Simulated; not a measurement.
`[CH3][Zn][CH2]Cl` + `F[SiH2][SiH](F)F` → `[F][Zn][CH2]Cl` + `C[SiH](F)[SiH2]F`  (redistribution)

Isolated molecules relaxed with PBE0-D4/def2-TZVP; ΔE leaves out vibrations. CCSD(T)/CBS adds triple-zeta CCSD(T) − MP2 to the extrapolated MP2 energy (def2 sets, frozen cores). DFT in def2-TZVPP. B3LYP here is the variant with VWN-RPA as its local correlation; programs differ in this. Scalar relativity is left out up to krypton. One conformer a species, not always the lowest.

`[CH3][Zn][CH2]Cl`:

Cartesian coordinates in Å:
```
C -0.159 0.767 1.809
Zn -0.079 -0.085 0.073
C 0.047 -0.888 -1.707
Cl 1.084 0.222 -2.683
H 0.385 1.715 1.801
H -1.193 0.972 2.096
H 0.285 0.129 2.578
H -0.902 -0.968 -2.236
H 0.531 -1.864 -1.731
```

`F[SiH2][SiH](F)F`:

Cartesian coordinates in Å:
```
F -2.116 0.566 0.640
Si -1.114 -0.118 -0.409
Si 1.089 0.152 0.378
F 1.298 -0.706 1.702
F 2.071 -0.437 -0.730
H -1.282 0.558 -1.720
H -1.465 -1.555 -0.533
H 1.519 1.539 0.673
```

`[F][Zn][CH2]Cl`:

Cartesian coordinates in Å:
```
F -0.574 -1.792 2.306
Zn -0.309 -0.766 0.917
C 0.007 0.374 -0.604
Cl 1.552 1.249 -0.360
H -0.773 1.124 -0.728
H 0.097 -0.189 -1.531
```

`C[SiH](F)[SiH2]F`:

Z-matrix (Å, degrees):
```
C
Si 1 1.858
H 1 1.094 2 109.7
H 1 1.092 2 111.3 3 119.6
H 1 1.093 2 110.9 3 -119.5
F 2 1.611 1 109.4 3 -179.5
Si 2 2.356 1 112.1 3 -61.1
H 2 1.488 1 110.5 3 62.9
F 7 1.611 2 107.7 1 57.6
H 7 1.486 2 112.9 1 176.5
H 7 1.488 2 111.8 1 -60.4
```

| level | ΔE (eV) |
| --- | --- |
| B3LYP-D4 | 0.44 |
| ωB97X-V | 0.41 |
| ωB97M-V | 0.47 |
| r2SCAN | 0.44 |
| HF/def2-QZVPP | 0.42 |
| SCS-MP2/def2-QZVPP | 0.47 |
| HF/CBS(def2) | 0.42 |
| MP2/CBS(def2) | 0.49 |

**Question.** What does CCSD(T)/CBS give? (Estimate.)

**Answer.** The program gave: +0.45 eV. The listed levels differ from it by -0.01, -0.04, 0.02, -0.01, -0.03, 0.02, -0.03, 0.04 eV.

Largest T1 diagnostic among the species: 0.015.

In def2-TZVPP, CCSD(T) changes the Hartree–Fock value by +0.05 eV (the triples alone add +0.01 eV) and MP2 changes it by +0.08 eV.

CCSD(T)/CBS has its own doubt, a few kJ/mol, so smaller differences from it don't rank the levels.

Wall times of runs on species here (6 to 11 atoms): PBE0-D4/def2-TZVPP single point (4 runs), 1.8 to 5.5 s each; B97M-V/def2-TZVPP single point (3 runs), 5 to 9 s each; wB97X-V/def2-TZVPP single point (4 runs), 4 to 13 s each; MP2/def2-QZVPP single point (2 runs), 9.5 to 20 s each; PBE0-D4/def2-TZVP relaxation (4 runs), 13 to 33 s each; CCSD(T)/def2-TZVPP single point (2 runs), 60 s to 2.7 min each. They ran on 4 threads of various AMD EPYC and Arm Neoverse processors. The hosts were shared with other jobs. The program was a development build.
